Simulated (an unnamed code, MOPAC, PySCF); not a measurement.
System: H3S2, net charge 1, singlet state. SMILES: S[SH2+]
Geometry from a B3LYP-D3(BJ)/def2-TZVP (unnamed code) optimisation:
```xyz
5

S     -0.8128    -0.1252     0.5607
S      0.8973     0.1229    -0.5928
H     -1.7033    -0.5286    -0.3799
H      1.6348    -0.5812     0.2913
H     -1.2829     1.1466     0.6035
```
Charge +1, spin multiplicity 1.

Wanted: vertical ionisation energy to the doublet, in eV. Set-up: no spin-orbit coupling; each state is the SCF solution reached for its charge and spin; frozen cores in correlated levels; non-relativistic; no dispersion term unless named; UHF or UKS for open shells; 6-31G* and kin with 6d, 5d where marked. Basis-set limits of correlation are two-point, X^-3; Hartree-Fock from the larger set. The bracket is a focal-point correction in the basis named. Ab initio and DFT rows: single points at B3LYP-D3(BJ) geometries (unnamed code). Semi-empirical rows: differences of heats of formation at the shared geometry for vertical values.

```json
[
 {"species": "charge 2, doublet", "coefficient": "+1", "E at B3LYP/6-31G* (unnamed code), Eh": "-797.23955", "E at M06-2X/def2-TZVPD (PySCF), Eh": "-797.23980", "heat of formation at PM3 (MOPAC), kcal/mol": "546.42"},
 {"species": "charge 1, singlet", "coefficient": "-1", "E at B3LYP/6-31G* (unnamed code), Eh": "-797.85102", "E at M06-2X/def2-TZVPD (PySCF), Eh": "-797.85280", "heat of formation at PM3 (MOPAC), kcal/mol": "198.65"}
]
```

Coupled cluster (unnamed code) is a level with limits of its own, used here on species with T1 under 0.025 (0.045 for open shells) and stable references: RI-MP2/CBS(aug-cc-pV(T+d)Z,aug-cc-pV(Q+d)Z)+[CCSD(T)-MP2]/aug-cc-pV(T+d)Z. Value to compare with, RI-MP2/CBS(aug-cc-pV(T+d)Z,aug-cc-pV(Q+d)Z)+[CCSD(T)-MP2]/aug-cc-pV(T+d)Z (unnamed code): 16.75 eV. 1 Eh = 27.2114 eV and 1 eV = 23.0605 kcal/mol.

Question: Compute it at each level from the table, and compare with RI-MP2/CBS(aug-cc-pV(T+d)Z,aug-cc-pV(Q+d)Z)+[CCSD(T)-MP2]/aug-cc-pV(T+d)Z (unnamed code).

Answer: 
- B3LYP/6-31G*: the sum of coefficient times E is 0.61147 Eh, or 16.639 eV. Result: 16.64 eV. Its difference against RI-MP2/CBS(aug-cc-pV(T+d)Z,aug-cc-pV(Q+d)Z)+[CCSD(T)-MP2]/aug-cc-pV(T+d)Z (unnamed code) is -0.11 eV.
- M06-2X/def2-TZVPD: the sum of coefficient times E is 0.61300 Eh, or 16.681 eV. Result: 16.68 eV. Its difference against RI-MP2/CBS(aug-cc-pV(T+d)Z,aug-cc-pV(Q+d)Z)+[CCSD(T)-MP2]/aug-cc-pV(T+d)Z (unnamed code) is -0.07 eV.
- PM3: the sum of coefficient times heat of formation is 347.77 kcal/mol, or 15.08 eV. Its difference against RI-MP2/CBS(aug-cc-pV(T+d)Z,aug-cc-pV(Q+d)Z)+[CCSD(T)-MP2]/aug-cc-pV(T+d)Z (unnamed code) is -1.67 eV.
